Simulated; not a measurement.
Mulliken charges of CH6FNSn, SMILES `N[CH](F)[SnH3]` from PBE/def2-TZVPP (PBE0-D4/def2-TZVP geometry).

| atom | x (Å) | y (Å) | z (Å) | charge (e) |
| --- | --- | --- | --- | --- |
| N1 | -0.156 | 1.454 | -0.587 | -0.304 |
| C2 | -0.228 | 0.066 | -0.774 | -0.061 |
| F3 | 0.727 | -0.419 | -1.703 | -0.210 |
| Sn4 | 0.078 | -0.990 | 1.105 | 0.507 |
| H5 | -0.348 | 1.984 | -1.428 | 0.147 |
| H6 | 0.712 | 1.766 | -0.176 | 0.161 |
| H7 | -1.199 | -0.191 | -1.204 | 0.101 |
| H8 | 0.507 | -2.612 | 0.809 | -0.108 |
| H9 | -1.351 | -0.926 | 2.036 | -0.113 |
| H10 | 1.340 | -0.182 | 1.926 | -0.121 |

Problem. By hand: the dipole of these point charges (1 e Å = 4.8032 D).

Solution. Σ q r = (-0.174, 0.105, 0.233) e Å, of length 0.309 e Å = 1.48 D.

Problem. How does the dipole of the full density compare? (Best estimate.)

Solution. The program gave: (-0.097, 0.240, 0.003) e Å, 1.24 D; the point charges give 1.19 times that, at 58° from its direction.

Point charges leave out the atoms' own dipoles, such as those of lone pairs, and Mulliken's split depends on the basis, so the two needn't agree.

Wall times of runs on this molecule (10 atoms): PBE0-D4/def2-TZVPP single point, 2.3 s; PBE0-D4/def2-TZVP relaxation, 28 s. They ran on 4 threads of Arm Neoverse V2. The hosts were shared with other jobs. The program was a development build.
